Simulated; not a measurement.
Start from `[BH2][SnH]([CH3])[SiH3]` and change one element to get `[CH3][SnH]([AlH2])[SiH3]`.

PBE0-D4/def2-TZVP geometries, multiplicity 1.

Elements past krypton have def2 core potentials.

```
                                          property  `[BH2][SnH]([CH3])[SiH3]`
             LUMO energy (ωB97M-V/def2-TZVPP) / eV                      -0.60
               HOMO energy (B3LYP/def2-TZVPP) / eV                      -7.17
           HOMO–LUMO gap (ωB97M-V/def2-TZVPP) / eV                       8.74
                LUMO energy (PBE0/def2-TZVPP) / eV                      -2.46
size of the dipole moment (ωB97M-V/def2-TZVPP) / D                       0.80
             HOMO–LUMO gap (B3LYP/def2-TZVPP) / eV                       4.52
```

Q: What does the change do to each property? (Estimate.)

A: the program gave:
| property | `[CH3][SnH]([AlH2])[SiH3]` | shift |
| --- | --- | --- |
| LUMO energy (ωB97M-V/def2-TZVPP) / eV | -0.60 | 0.00 |
| HOMO energy (B3LYP/def2-TZVPP) / eV | -6.82 | 0.35 |
| HOMO–LUMO gap (ωB97M-V/def2-TZVPP) / eV | 8.29 | -0.45 |
| LUMO energy (PBE0/def2-TZVPP) / eV | -2.19 | 0.27 |
| size of the dipole moment (ωB97M-V/def2-TZVPP) / D | 0.82 | 0.02 |
| HOMO–LUMO gap (B3LYP/def2-TZVPP) / eV | 4.45 | -0.07 |

With PBE0 the HOMO rises by 0.36 eV and the LUMO rises by 0.27 eV, so the gap narrows by about 0.09 eV. PBE moves the HOMO by 0.31 eV and ωB97M-V by 0.44 eV. Dipoles are sizes alone; their direction can turn.

B3LYP here is the variant with VWN-RPA as its local correlation; programs differ in this.

Wall times of runs on species here (13 atoms): PBE0-D4/def2-TZVPP single point (2 runs), 3.3 s each; wB97M-V/def2-TZVPP single point (2 runs), 11 s each; B97M-V/def2-TZVPP single point, 15 s; PBE0-D4/def2-TZVP relaxation (2 runs), 21 to 50 s each; PBE0-D4/def2-TZVP vibrational analysis, 3.9 min. They ran on 4 threads of Intel Xeon Platinum 8488C or Intel Xeon Platinum 8559C (where recorded). Some hosts were shared, so the times are rough. The program was a development build.
